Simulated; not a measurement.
Input:

Input:
```yaml
crystal:
  periodic: [false, false, false]
  atoms:
    - {symbol: V, position_ang: [0.12829121, -0.11499646, -0.26510166]}
    - {symbol: O, position_ang: [-1.27263217, -0.83399901, 0.09249602]}
    - {symbol: O, position_ang: [-0.47790844, 1.36650816, -0.47745313]}
    - {symbol: F, position_ang: [1.22818079, -0.17946162, 1.01966612]}
basis:
  gaussian:
    orbitals: def2-TZVPD
hamiltonian:
  xc: {name: HSE06}
total_charge: 1
magnetization: {spin_polarized: true, initial_magnetization: 1}
output: {forces: true}
```

Q: Which total energy does the run end on?

A: -1193.59866 Eh (HSE06/def2-TZVPD). The basis has 168 functions.

The spin state was set by rule; other spins were not relaxed.

The determinant is spin-contaminated: <S^2> is 0.89 against 0.75 for a pure state.
